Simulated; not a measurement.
A set of 12 reactions (ligand exchange), with CCSD(T)/CBS values in kJ/mol:

```csv
reaction,ΔE
`BB(C)CC` + `C=C=N` → `BN=C=C` + `CBCC`,-136.4
`BB(C)CC` + H–F → `BB(C)F` + `CC`,-133.7
`C[O][GeH2][SH]` + `O[SiH3]` → `[SiH3][O][GeH2][SH]` + CH₃OH,-12.8
`[SiH3][O][InH2]` + H₂S → `[SH][InH2]` + `O[SiH3]`,-36.5
`CS[BH][GeH3]` + `NB(O)F` → `NB(F)[O][GeH3]` + `BSC`,-32.1
`CBO` + HCl → `OBCl` + CH₄,-94.2
`[AlH2][Br]` + `C=C(F)[SiH2]O` → `C=C(F)[SiH2][O][AlH2]` + HBr,-17.3
`[SiH3][CH2][AlH][SiH2]Cl` + H–F → `[F][AlH][CH2][SiH3]` + `[SiH3]Cl`,-190.7
`O[SiH2]C#C[SiH3]` + `C=C[SiH](O)O` → `C=C[SiH](O)O[SiH2]O` + `C#C[SiH3]`,-88.6
`C[SiH2][Se]C#N` + `C[SeH]` → `C[SiH2][Se][Se]C` + `C#N`,-50.6
`O[Si]1(F)C[SiH2]1` + H₂S → `F[Si]1(S)C[SiH2]1` + H₂O,31.3
`C[S][Zn][Cl]` + HBr → `C[S][Zn][Br]` + HCl,-17.5
```

Calculated with an electronic-structure code (gas phase, PBE0-D4/def2-TZVP geometries, no zero-point term in ΔE). CCSD(T)/CBS is the MP2 limit (def2-TZVPP, def2-QZVPP) plus CCSD(T) − MP2 in def2-TZVPP, frozen cores. This one scheme is used for every species. Functionals use def2-TZVPP. def2 core potentials past Kr. For Br, Ge, In, Se outer-core shells are correlated without core-valence functions, which leaves a few kJ/mol of doubt a bond. Scalar relativity is left out up to krypton. Each species was taken in one conformer, which may not be the lowest. Close contacts that the SMILES don't draw, and that count in the energies: Al···F 2.08 Å in `C=C(F)[SiH2][O][AlH2]`; Cl···Al 2.50 Å in `[SiH3][CH2][AlH][SiH2]Cl`.

(1) Give the mean, mean absolute and largest difference (level minus CCSD(T)/CBS, kJ/mol) for: PBE-D4, r2SCAN-D4, ωB97X-V, ωB97M-V, PBE, r2SCAN, MP2/def2-TZVPP, SCS-MP2/def2-TZVPP, CCSD/def2-TZVPP, HF/def2-QZVPP, SCS-MP2/def2-QZVPP, HF/CBS(def2), MP2/CBS(def2), CCSD/CBS(def2). (An estimate is asked.)

The largest T1 diagnostic in the set is 0.017, for `BN=C=C` (customary mark 0.02).

CCSD(T)/CBS is a level of theory with its own doubt, and the functionals carry their triple-zeta basis error, so these figures describe this set and don't rank the functionals.

Answers

(1) The calculation gave: 
| level | mean | mean absolute | largest |
| --- | --- | --- | --- |
| PBE-D4 | 3.9 | 8.4 | 26.7 |
| r2SCAN-D4 | -0.5 | 3.8 | 8.3 |
| ωB97X-V | -0.2 | 4.0 | -9.7 |
| ωB97M-V | -1.0 | 3.0 | -7.8 |
| PBE | 3.9 | 9.3 | 18.8 |
| r2SCAN | -0.5 | 4.5 | 9.8 |
| MP2/def2-TZVPP | -1.4 | 3.7 | 8.0 |
| SCS-MP2/def2-TZVPP | -2.3 | 5.7 | -15.7 |
| CCSD/def2-TZVPP | -0.5 | 4.3 | 9.6 |
| HF/def2-QZVPP | -8.3 | 15.9 | -53.1 |
| SCS-MP2/def2-QZVPP | -2.6 | 4.8 | -16.9 |
| HF/CBS(def2) | -8.3 | 16.0 | -53.5 |
| MP2/CBS(def2) | -1.5 | 3.3 | -7.9 |
| CCSD/CBS(def2) | -0.6 | 2.2 | -8.0 |

Wall times of runs on species here (2 to 15 atoms): PBE-D4/def2-TZVPP single point (42 runs), 0.2 to 4.6 s each on 2 to 4 threads, plus one NVIDIA H100 GPU for 2 of the runs; B97M-V/def2-TZVPP single point (30 runs), 0.45 to 13 s each on 2 to 4 threads, plus one NVIDIA H100 GPU for one of the runs; PBE0-D4/def2-TZVP relaxation (42 runs), 0.6 to 87 s each on 2 to 4 threads, plus one NVIDIA H100 GPU for 3 of the runs; PBE0-D4/def2-TZVP vibrational analysis (30 runs), 0.8 s to 2.7 min each on 2 to 4 threads, plus one NVIDIA H100 GPU for one of the runs. They ran on various AMD EPYC, Arm Neoverse and Intel Xeon processors (where recorded). Some hosts and some GPUs were shared, and the program was a development build.
